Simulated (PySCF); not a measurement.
Two species compared at the same levels of theory.

First species: C₄H₆F₄.
InChI=1S/C4H6F4/c1-3(2,5)4(6,7)8/h1-2H3

Second species: C₄H₁₀OSi₂.
InChI=1S/C4H10OSi2/c1-2-4(1)3-6-5-7-4/h1-3,6-7H2

Levels: CAM-B3LYP/def2-SVPD for HOMO energy, LUMO energy, HOMO–LUMO gap and static isotropic polarisability; TDDFT CAM-B3LYP/def2-SVPD for lowest singlet excitation; TDA CAM-B3LYP/def2-SVPD for lowest triplet excitation (Tamm–Dancoff). Geometries: GFN2-xTB. All species are isolated and taken at one optimised geometry, non-relativistic unless stated; the electronic structure was computed with PySCF and density fitting.

The conformers computed, where there is a choice (atom-mapped SMILES and torsion angles):
- `[CH3:1][C:2]([CH3:3])([F:4])[C:5]([F:6])([F:7])[F:8]`: C1–C2–C5–F6 57°

The conformers of `C1CC12C[SiH2]O[SiH2]2` aren't listed.

(1) Which has the higher T1 energy?

(2) Which of the two has the higher S1 energy, and by how much?

(3) Which of the two has the higher HOMO–LUMO gap, and by how much?

(4) Which has the higher LUMO energy?

(5) Which has the higher HOMO energy?

(6) Which of the two has the higher static isotropic polarisability, and by how much?

Answers

(1) The first: 9.50 eV against 6.72 eV, a difference of 2.78 eV.

(2) The first: 9.85 eV against 6.98 eV, a difference of 2.87 eV.

(3) The first: 12.75 eV against 10.10 eV, a difference of 2.65 eV.

(4) The first: 1.18 eV against 0.94 eV, a difference of 0.24 eV.

(5) The second: -9.16 eV against -11.57 eV, a difference of 2.41 eV.

(6) The second: 92.3 au against 52.5 au, a difference of 39.8 au.

On the first: No computed singlet falls in the visible range (750 to 380 nm, 1.65 to 3.26 eV); S1 lies 6.59 eV above its blue end. The polarisability is 7.77 Å³ as a volume (1 au = 0.148185 Å³), or 0.79 au for each of the 66 electrons.

On the second: The vertical singlet–triplet gap S1 − T1 is 0.26 eV (TDDFT singlet less Tamm–Dancoff triplet; S1: HOMO→LUMO, weight 0.82; T1: HOMO→LUMO, weight 0.67). The polarisability is 13.67 Å³ as a volume (1 au = 0.148185 Å³), or 1.32 au for each of the 70 electrons.

Run times: of two timed runs behind this (TDDFT CAM-B3LYP/def2-SVPD; inputs of 14 to 17 atoms), the shorter took 1.9 min of wall time and the longer 2 min, on one thread of Arm Neoverse N1 or Intel Xeon at 2.5 GHz. The hosts were shared, so the times are rough.
